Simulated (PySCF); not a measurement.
Al(F)2(OH)(OH2) (AlF₂H₃O₂), SMILES O.[OH][Al]([F])[F] (of its parts, which are bonded in the computed structure), neutral, multiplicity 1.

Coordinates come from a B3LYP-D3(BJ)/def2-SVP optimisation. The values are those of a single conformer.

Method: PySCF with B3LYP-D3(BJ)/def2-SVP.

Frequencies are harmonic and unscaled.

Computed harmonic wavenumbers and intensities:
```json
[
 {"mode": "1", "ν (cm⁻¹)": "124", "IR (km/mol)": "5.2", "Raman (Å⁴/amu)": "0.0", "depolarisation": "–", "moving atoms (share of kinetic energy)": "F 40 %, O 35 %, H 21 %"},
 {"mode": "2", "ν (cm⁻¹)": "151", "IR (km/mol)": "3.3", "Raman (Å⁴/amu)": "0.2", "depolarisation": "0.70", "moving atoms (share of kinetic energy)": "O 57 %, F 29 %, H 12 %"},
 {"mode": "3", "ν (cm⁻¹)": "191", "IR (km/mol)": "66.5", "Raman (Å⁴/amu)": "0.8", "depolarisation": "0.74", "moving atoms (share of kinetic energy)": "H 65 %, O 17 %, F 12 %"},
 {"mode": "4", "ν (cm⁻¹)": "235", "IR (km/mol)": "104.1", "Raman (Å⁴/amu)": "1.4", "depolarisation": "0.75", "moving atoms (share of kinetic energy)": "H 36 %, F 34 %, O 17 %, Al 13 %"},
 {"mode": "5", "ν (cm⁻¹)": "247", "IR (km/mol)": "14.0", "Raman (Å⁴/amu)": "0.9", "depolarisation": "0.75", "moving atoms (share of kinetic energy)": "F 49 %, H 26 %, O 13 %, Al 12 %"},
 {"mode": "6", "ν (cm⁻¹)": "279", "IR (km/mol)": "66.1", "Raman (Å⁴/amu)": "1.5", "depolarisation": "0.75", "moving atoms (share of kinetic energy)": "H 79 %, F 11 %"},
 {"mode": "7", "ν (cm⁻¹)": "291", "IR (km/mol)": "111.7", "Raman (Å⁴/amu)": "0.5", "depolarisation": "0.74", "moving atoms (share of kinetic energy)": "O 37 %, F 32 %, Al 18 %, H 13 %"},
 {"mode": "8", "ν (cm⁻¹)": "458", "IR (km/mol)": "109.5", "Raman (Å⁴/amu)": "0.6", "depolarisation": "0.04", "moving atoms (share of kinetic energy)": "O 48 %, Al 46 %"},
 {"mode": "9", "ν (cm⁻¹)": "545", "IR (km/mol)": "135.7", "Raman (Å⁴/amu)": "1.8", "depolarisation": "0.37", "moving atoms (share of kinetic energy)": "H 71 %, O 26 %"},
 {"mode": "10", "ν (cm⁻¹)": "575", "IR (km/mol)": "288.7", "Raman (Å⁴/amu)": "1.1", "depolarisation": "0.24", "moving atoms (share of kinetic energy)": "H 75 %, O 20 %"},
 {"mode": "11", "ν (cm⁻¹)": "662", "IR (km/mol)": "4.7", "Raman (Å⁴/amu)": "2.6", "depolarisation": "0.64", "moving atoms (share of kinetic energy)": "H 73 %, F 14 %, O 13 %"},
 {"mode": "12", "ν (cm⁻¹)": "687", "IR (km/mol)": "37.5", "Raman (Å⁴/amu)": "4.1", "depolarisation": "0.04", "moving atoms (share of kinetic energy)": "F 65 %, O 22 %"},
 {"mode": "13", "ν (cm⁻¹)": "912", "IR (km/mol)": "170.5", "Raman (Å⁴/amu)": "0.3", "depolarisation": "0.27", "moving atoms (share of kinetic energy)": "Al 52 %, F 40 %"},
 {"mode": "14", "ν (cm⁻¹)": "947", "IR (km/mol)": "167.6", "Raman (Å⁴/amu)": "1.3", "depolarisation": "0.41", "moving atoms (share of kinetic energy)": "Al 51 %, O 31 %, F 12 %"},
 {"mode": "15", "ν (cm⁻¹)": "1599", "IR (km/mol)": "97.4", "Raman (Å⁴/amu)": "4.5", "depolarisation": "0.71", "moving atoms (share of kinetic energy)": "H 93 %"},
 {"mode": "16", "ν (cm⁻¹)": "3733", "IR (km/mol)": "82.2", "Raman (Å⁴/amu)": "57.0", "depolarisation": "0.08", "moving atoms (share of kinetic energy)": "H 96 %"},
 {"mode": "17", "ν (cm⁻¹)": "3820", "IR (km/mol)": "189.8", "Raman (Å⁴/amu)": "24.4", "depolarisation": "0.75", "moving atoms (share of kinetic energy)": "H 93 %"},
 {"mode": "18", "ν (cm⁻¹)": "3946", "IR (km/mol)": "80.7", "Raman (Å⁴/amu)": "88.1", "depolarisation": "0.26", "moving atoms (share of kinetic energy)": "H 94 %"}
]
```
